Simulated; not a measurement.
`[SiH3]O[CH2][ZnH]` + `[SiH3]OCS` → `[SiH3]OCS[SiH3]` + `O[CH2][ZnH]`  (ligand exchange at the Si–O bond)

Program: an electronic-structure code. Geometries: PBE0-D4/def2-TZVP. ΔE: electronic, gas phase. CBS: MP2 limit from def2 TZ/QZ plus the TZ coupled-cluster correction, frozen cores. Functionals use def2-TZVPP. Scalar relativity is left out up to krypton. One conformer a species, not always the lowest.

(1) Is it downhill or uphill in electronic energy at CCSD(T)/CBS, and by how much? (An estimate is asked.)

(2) What do these levels give: r2SCAN-D4, PBE, PBE0, r2SCANh, CCSD/def2-SVP, CCSD(T)/def2-SVP? (An estimate is asked.)

Largest T1 diagnostic among the species: 0.014.

Results:

(1) The program gave: Uphill: ΔE = +9.5 kcal/mol.

(2) The calculation gave: r2SCAN-D4 8.3, PBE 6.6, PBE0 7.7, r2SCANh 8.8, CCSD/def2-SVP 10.7, CCSD(T)/def2-SVP 10.3 kcal/mol.

In def2-TZVPP, CCSD(T) changes the Hartree–Fock value by −4.2 kcal/mol (the triples alone add −0.8 kcal/mol) and MP2 by −4.4 kcal/mol. Leaving LDA and LC-ωPBE aside and taking each functional with its dispersion term where it has one, the values, not all of them listed here, spread over 5.8 kcal/mol, from revPBE-D4 to CAM-B3LYP-D4.

Wall times of runs on species here (7 to 13 atoms): revPBE-D4/def2-TZVPP single point (4 runs), 1.6 to 2.2 s each; PBE0-D4/def2-TZVP vibrational analysis (4 runs), 85 s to 2.4 min each. They ran on 2 to 4 threads of Arm Neoverse V1 or Intel Xeon Platinum 8581C (where recorded). Some hosts were shared with other jobs. The program was a development build.
